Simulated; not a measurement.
Two isomers of C3H7NSi: A = `C/C=C1\N[SiH2]1`, B = `NC#CC[SiH3]`.

Program: an electronic-structure code. Geometries: PBE0-D4/def2-TZVP. ΔE: electronic, gas phase. CCSD(T)/CBS adds triple-zeta CCSD(T) − MP2 to the extrapolated MP2 energy (def2 sets, frozen cores). DFT in def2-TZVPP. B3LYP here is the variant with VWN-RPA as its local correlation; programs differ in this. One conformer a species, not always the lowest.

A:

Z-matrix (Å, degrees):
```
C
C 1 1.493
H 1 1.094 2 111.2
H 1 1.096 2 111.7 3 119.2
H 1 1.092 2 111.5 3 -120.1
C 2 1.326 1 124.3 3 127.4
H 2 1.085 1 118.0 3 -52.3
Si 6 1.800 2 160.1 1 163.1
N 6 1.416 2 135.6 1 0.3
H 8 1.479 6 125.5 2 97.8
H 8 1.481 6 119.5 2 -61.2
H 9 1.009 6 123.5 2 39.2
```

B:

```xyz
12

N    -2.329    0.839   -1.620
C    -1.193    0.748   -0.903
C    -0.144    0.669   -0.316
C     1.102    0.501    0.399
Si    1.261   -1.283    0.998
H    -3.032    0.151   -1.395
H    -2.718    1.767   -1.688
H     1.164    1.160    1.273
H     1.968    0.725   -0.235
H     1.247   -2.212   -0.160
H     2.542   -1.451    1.739
H     0.133   -1.614    1.907
```

(1) Which is lower in electronic energy at CCSD(T)/CBS, and by how much? (Estimate.)

(2) Give E(B) − E(A) in kcal/mol with B3LYP, PBE-D4, r2SCAN-D4, B2PLYP, CCSD(T)/def2-TZVPP, MP2/def2-TZVPP, CCSD(T)/def2-SVP. (Estimate.)

(3) Does the order hold for the free energy at 298.15 K (harmonic terms from PBE0-D4)? (Best estimate.)

Largest T1 diagnostic: 0.013.

Answers

(1) Computed: A, by 9.0 kcal/mol.

(2) Computed: B3LYP 7.4, PBE-D4 11.9, r2SCAN-D4 11.8, B2PLYP 7.4, CCSD(T)/def2-TZVPP 8.4, MP2/def2-TZVPP 8.2, CCSD(T)/def2-SVP 6.0. None reverses the order clearly.

(3) The calculation gave: Yes: G(B) − G(A) = +6.1 kcal/mol, for one conformer each.

In def2-TZVPP, CCSD(T) changes the Hartree–Fock value by +7.1 kcal/mol (the triples alone add +1.2 kcal/mol) and MP2 changes it by +6.9 kcal/mol. From r2SCAN to r2SCAN0 (25 % exact exchange), in def2-TZVPP and without D4, E(B) − E(A) moves by −1.0 kcal/mol.

Wall times of runs on species here (12 atoms): PBE-D4/def2-TZVPP single point (2 runs), 2 to 2.1 s each; PBE0-D4/def2-TZVPP single point (2 runs), 2.4 to 2.5 s each; r2SCAN-D4/def2-TZVPP single point (2 runs), 3.6 to 4.2 s each; PBE0-D4/def2-TZVP relaxation (2 runs), 25 to 30 s each; CCSD(T)/def2-TZVPP single point (2 runs), 1.7 to 2.1 min each; PBE0-D4/def2-TZVP vibrational analysis (2 runs), 2.2 min each. They ran on 4 threads of AMD EPYC 7B13 or Arm Neoverse V2. The hosts were shared, so the times are rough. The program was a development build.
